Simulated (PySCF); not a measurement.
A series of related molecules.

All values: PBE0/pcSseg-1 (PySCF) at GFN2-xTB geometries, gas phase, one conformer each.

(1) Rank by dipole moment, highest first.
A. `[CH3:1]/[N:2]=[CH:3]\[C@@H:4]1[CH2:5][C:6](=[O:7])[SiH2:8][C:9]1=[O:10]` with N2–C3–C4–C5 -152°, C3–C4–C5–C6 -150°, C4–C5–C6–O7 -145°, C5–C6–Si8–C9 -25°, C6–Si8–C9–O10 -167°
B. `[CH3:1][O:2][C@@H:3]1[CH2:4][C:5](=[O:6])[SiH2:7][C:8]1=[O:9]` with C1–O2–C3–C4 -172°, O2–C3–C4–C5 -63°, C3–C4–C5–O6 160°, C4–C5–Si7–C8 -7°, C5–Si7–C8–O9 -146°
C. `[CH3:1][CH2:2][CH2:3][C@H:4]1[CH2:5][C:6](=[O:7])[SiH2:8][C:9]1=[O:10]` with C1–C2–C3–C4 -63°, C2–C3–C4–C5 -179°, C3–C4–C5–C6 75°, C4–C5–C6–O7 -151°, C5–C6–Si8–C9 -7°, C6–Si8–C9–O10 162°
D. `[N:1]#[C:2][C@H:3]1[CH2:4][C:5](=[O:6])[SiH2:7][C:8]1=[O:9]` with C2–C3–C4–C5 79°, C3–C4–C5–O6 -158°, C4–C5–Si7–C8 -4°, C5–Si7–C8–O9 164°
E. `[CH2:1]=[CH:2][C@H:3]1[CH2:4][C:5](=[O:6])[SiH2:7][C:8]1=[O:9]` with C1–C2–C3–C4 -27°, C2–C3–C4–C5 78°, C3–C4–C5–O6 -154°, C4–C5–Si7–C8 -9°, C5–Si7–C8–O9 171°
F. `[CH3:1][O:2][CH2:3][C@@H:4]1[CH2:5][C:6](=[O:7])[SiH2:8][C:9]1=[O:10]` with C1–O2–C3–C4 -177°, O2–C3–C4–C5 62°, C3–C4–C5–C6 -68°, C4–C5–C6–O7 147°, C5–C6–Si8–C9 11°, C6–Si8–C9–O10 -169°

(2) Rank by the lowest IAO charge on any atom, lowest value first.
A. `CCC[C@H]1CC(=O)[SiH2]C1=O`
B. `C1C([SiH2]C(=O)C1)=O`
C. `COC[C@@H]1CC(=O)[SiH2]C1=O`

## Answers

(1) D (3.26 D), F (3.01 D), B (2.42 D), C (1.30 D), E (1.01 D), A (0.42 D).

(2) A (-0.420 e), C (-0.394 e), B (-0.372 e).

All values together:

```csv
SMILES,change,formula,μ (D),HOMO (eV),LUMO (eV),lowest IAO charge (e),highest IAO charge (e),lowest Hirshfeld charge (e),highest Hirshfeld charge (e)
O=C1CCC(=O)[SiH2]1,parent,C4H6O2Si,0.90,-6.63,-2.08,-0.372 (O),+0.596 (Si),-0.224 (O),+0.328 (Si)
C=C[C@H]1CC(=O)[SiH2]C1=O,H on C replaced by vinyl,C6H8O2Si,1.01,-6.58,-2.01,-0.378 (O),+0.597 (Si),-0.224 (O),+0.322 (Si)
CCC[C@H]1CC(=O)[SiH2]C1=O,H on C replaced by nPr,C7H12O2Si,1.30,-6.55,-1.95,-0.420 (C),+0.586 (Si),-0.226 (O),+0.322 (Si)
COC[C@@H]1CC(=O)[SiH2]C1=O,H on C replaced by CH2OCH3,C6H10O3Si,3.01,-6.34,-1.51,-0.394 (O),+0.625 (Si),-0.242 (O),+0.301 (Si)
CO[C@@H]1CC(=O)[SiH2]C1=O,H on C replaced by OCH3,C5H8O3Si,2.42,-6.59,-1.94,-0.386 (O),+0.600 (Si),-0.222 (O),+0.309 (Si)
N#C[C@H]1CC(=O)[SiH2]C1=O,H on C replaced by CN,C5H5NO2Si,3.26,-7.20,-2.65,-0.358 (O),+0.610 (Si),-0.210 (O),+0.340 (Si)
C/N=C\[C@@H]1CC(=O)[SiH2]C1=O,H on C replaced by CH=NMe,C6H9NO2Si,0.42,-6.67,-2.26,-0.372 (O),+0.605 (Si),-0.221 (O),+0.331 (Si)
O=C[C@H]1CC(=O)[SiH2]C1=O,H on C replaced by CHO,C5H6O3Si,2.78,-6.81,-2.31,-0.381 (O),+0.628 (Si),-0.224 (O),+0.310 (Si)
```

Conformers: `[O:1]=[C:2]1[CH2:3][CH2:4][C:5](=[O:6])[SiH2:7]1` with O1–C2–C3–C4 154°, C2–C3–C4–C5 36°, C3–C4–C5–O6 153°, C4–C5–Si7–C2 11°; `[CH2:1]=[CH:2][C@H:3]1[CH2:4][C:5](=[O:6])[SiH2:7][C:8]1=[O:9]` with C1–C2–C3–C4 -27°, C2–C3–C4–C5 78°, C3–C4–C5–O6 -154°, C4–C5–Si7–C8 -9°, C5–Si7–C8–O9 171°; `[CH3:1][CH2:2][CH2:3][C@H:4]1[CH2:5][C:6](=[O:7])[SiH2:8][C:9]1=[O:10]` with C1–C2–C3–C4 -63°, C2–C3–C4–C5 -179°, C3–C4–C5–C6 75°, C4–C5–C6–O7 -151°, C5–C6–Si8–C9 -7°, C6–Si8–C9–O10 162°; `[CH3:1][O:2][CH2:3][C@@H:4]1[CH2:5][C:6](=[O:7])[SiH2:8][C:9]1=[O:10]` with C1–O2–C3–C4 -177°, O2–C3–C4–C5 62°, C3–C4–C5–C6 -68°, C4–C5–C6–O7 147°, C5–C6–Si8–C9 11°, C6–Si8–C9–O10 -169°; `[CH3:1][O:2][C@@H:3]1[CH2:4][C:5](=[O:6])[SiH2:7][C:8]1=[O:9]` with C1–O2–C3–C4 -172°, O2–C3–C4–C5 -63°, C3–C4–C5–O6 160°, C4–C5–Si7–C8 -7°, C5–Si7–C8–O9 -146°; `[N:1]#[C:2][C@H:3]1[CH2:4][C:5](=[O:6])[SiH2:7][C:8]1=[O:9]` with C2–C3–C4–C5 79°, C3–C4–C5–O6 -158°, C4–C5–Si7–C8 -4°, C5–Si7–C8–O9 164°; `[CH3:1]/[N:2]=[CH:3]\[C@@H:4]1[CH2:5][C:6](=[O:7])[SiH2:8][C:9]1=[O:10]` with N2–C3–C4–C5 -152°, C3–C4–C5–C6 -150°, C4–C5–C6–O7 -145°, C5–C6–Si8–C9 -25°, C6–Si8–C9–O10 -167°; `[O:1]=[CH:2][C@H:3]1[CH2:4][C:5](=[O:6])[SiH2:7][C:8]1=[O:9]` with O1–C2–C3–C4 -58°, C2–C3–C4–C5 61°, C3–C4–C5–O6 -152°, C4–C5–Si7–C8 -4°, C5–Si7–C8–O9 160°.

Problem. Give the shifts from the parent, `O=C1CCC(=O)[SiH2]1`.

Solution. 
```csv
SMILES,change in μ (D),change in HOMO (eV),change in LUMO (eV)
C=C[C@H]1CC(=O)[SiH2]C1=O,+0.11,+0.05,+0.07
CCC[C@H]1CC(=O)[SiH2]C1=O,+0.40,+0.08,+0.13
COC[C@@H]1CC(=O)[SiH2]C1=O,+2.11,+0.29,+0.57
CO[C@@H]1CC(=O)[SiH2]C1=O,+1.52,+0.04,+0.14
N#C[C@H]1CC(=O)[SiH2]C1=O,+2.36,-0.57,-0.57
C/N=C\[C@@H]1CC(=O)[SiH2]C1=O,-0.48,-0.04,-0.18
O=C[C@H]1CC(=O)[SiH2]C1=O,+1.88,-0.18,-0.23
```

Run times: 8 timed runs behind this (PBE0/pcSseg-1 NMR shielding; inputs of 13 to 22 atoms) took 54 s to 4.2 min of wall time each (median 2.3 min), on one thread of Intel Xeon at 2.5 GHz or Intel Xeon at 2.7 GHz. The hosts were shared with other jobs, which can slow a run.
